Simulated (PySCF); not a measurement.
Isomers of C11H12, mass 144.094 u with the commonest isotopes. Computed with PBE0-D3(BJ)/def2-SVP geometry optimisation, gas phase in PySCF 2.14.0. One conformer each, none proved a minimum here; rigid rotors.

Question: Order these by rotational constant C, largest first.
A. `[CH:1]#[C:2][C:3](=[CH2:4])[CH2:5][C:6](=[CH2:7])/[CH:8]=[CH:9]/[CH:10]=[CH2:11]` with C2–C3–C5–C6 -53°, C3–C5–C6–C7 109°, C5–C6–C8–C9 0°, C8–C9–C10–C11 -179°
B. `[CH2:1]=[CH:2][c:3]1[cH:4][cH:5][cH:6][c:7]([CH:8]2[CH2:9][CH2:10]2)[cH:11]1` with C1–C2–C3–C4 -1°, C6–C7–C8–C9 -34°
C. `[CH:1]#[C:2][c:3]1[cH:4][c:5]([CH3:6])[cH:7][cH:8][c:9]1[CH2:10][CH3:11]` with C8–C9–C10–C11 98°

Answer: C (600.6 MHz), A (563.7 MHz), B (520.8 MHz).

Question: Order these by rotational constant A, largest first.
A. `[CH2:1]=[CH:2][c:3]1[cH:4][cH:5][cH:6][c:7]([CH:8]2[CH2:9][CH2:10]2)[cH:11]1` with C1–C2–C3–C4 -1°, C6–C7–C8–C9 -34°
B. `[CH:1]#[C:2][c:3]1[cH:4][c:5]([CH3:6])[cH:7][cH:8][c:9]1[CH2:10][CH3:11]` with C8–C9–C10–C11 98°
C. `[CH:1]#[C:2][C:3](=[CH2:4])[CH2:5][C:6](=[CH2:7])/[CH:8]=[CH:9]/[CH:10]=[CH2:11]` with C2–C3–C5–C6 -53°, C3–C5–C6–C7 109°, C5–C6–C8–C9 0°, C8–C9–C10–C11 -179°

Answer: A (2940 MHz), B (1760 MHz), C (1447 MHz).

Question: Order these by out-of-plane moment Σ m c² = (Ia + Ib − Ic)/2, largest first.
A. `[CH:1]#[C:2][C:3](=[CH2:4])[CH2:5][C:6](=[CH2:7])/[CH:8]=[CH:9]/[CH:10]=[CH2:11]` with C2–C3–C5–C6 -53°, C3–C5–C6–C7 109°, C5–C6–C8–C9 0°, C8–C9–C10–C11 -179°
B. `[CH2:1]=[CH:2][c:3]1[cH:4][cH:5][cH:6][c:7]([CH:8]2[CH2:9][CH2:10]2)[cH:11]1` with C1–C2–C3–C4 -1°, C6–C7–C8–C9 -34°
C. `[CH:1]#[C:2][c:3]1[cH:4][c:5]([CH3:6])[cH:7][cH:8][c:9]1[CH2:10][CH3:11]` with C8–C9–C10–C11 98°

Answer: A (95.57 u·Å²), C (24.95 u·Å²), B (19.85 u·Å²).

| SMILES | point group | Ia (u·Å²) | Ib (u·Å²) | Ic (u·Å²) | κ | μa (D) | μb (D) | μc (D) |
| --- | --- | --- | --- | --- | --- | --- | --- | --- |
| C=Cc1cccc(C2CC2)c1 | – | 171.89 | 838.14 | 970.33 | -0.93 | 0.66 | 0.15 | 0.00 |
| C#CC(=C)CC(=C)/C=C/C=C | C1 | 349.26 | 738.42 | 896.52 | -0.73 | 0.08 | 0.10 | 0.23 |
| C#Cc1cc(C)ccc1CC | C1 | 287.18 | 604.18 | 841.47 | -0.59 | 0.51 | 0.42 | 0.13 |

Run times: 3 timed runs behind this (PBE0-D3(BJ)/def2-SVP geometry optimisation; inputs of 23 atoms) took 3.1 to 13 min of wall time each, on 1 to 2 threads of Intel Xeon Platinum 8259CL (where recorded). Some hosts were shared with other jobs.
